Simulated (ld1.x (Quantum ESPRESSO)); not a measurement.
Plane-wave convergence, RRKJ potential for boron (B)

| Item | Value |
| --- | --- |
| Element | B |
| Generator | ld1.x (Quantum ESPRESSO) 7.5 |
| Type | norm-conserving RRKJ (Kleinman–Bylander form) |
| Functional | LDA (PZ) |
| Relativity | scalar-relativistic |
| Frozen core | [He] |
| Valence charge | 3 |
| Reference configuration | 2s1.75 2p1.25 |
| Partial waves | 2s (bound): rc 1.20 bohr; 2p (bound): rc 2.75 bohr |
| Local potential | the p channel |
| Core correction | Bessel-smoothed model core, default radius (core density twice the valence density) |
| rho0 | 0.001 |

The pseudo-atom Hamiltonian at the reference potential is diagonalised in spherical Bessel functions j_l(qr) that vanish at 20 bohr, with q² up to the cutoff. All-electron valence levels (Ry): 2s -0.6993, 2p -0.2819.

Task: How do the lowest levels (Ry) of each channel move with the cutoff, and are there ghosts?

Result:

```
cutoff (Ry)     s #1     s #2     p #1    d #1    d #2    f #1    f #2  Σ f·Δε (mRy)
          8  -0.6239  -0.0058  -0.2344  0.0674  0.1615  0.1137  0.2461         191.3
         12  -0.6480  -0.0071  -0.2732  0.0674  0.1614  0.1137  0.2461         100.6
         21  -0.6798  -0.0088  -0.2818  0.0674  0.1614  0.1137  0.2461          34.2
         30  -0.6898  -0.0094  -0.2819  0.0674  0.1614  0.1137  0.2461          16.6
         45  -0.6958  -0.0098  -0.2819  0.0674  0.1614  0.1137  0.2461           6.0
         55  -0.6975  -0.0099  -0.2819  0.0674  0.1614  0.1137  0.2461           3.2
         80  -0.6989  -0.0100  -0.2819  0.0674  0.1614  0.1137  0.2461           0.6
        100  -0.6992  -0.0100  -0.2819  0.0674  0.1614  0.1137  0.2461           0.1
        400  -0.6993  -0.0100  -0.2819  0.0674  0.1614  0.1137  0.2461           0.0
```

Result: no extra level below or beside the all-electron valence levels (s, p, d, f tested); 10 mRy is reached at 40 Ry and 1 mRy at 80 Ry.

The run behind this took 0.67 s of wall time on one thread (processor not recorded).
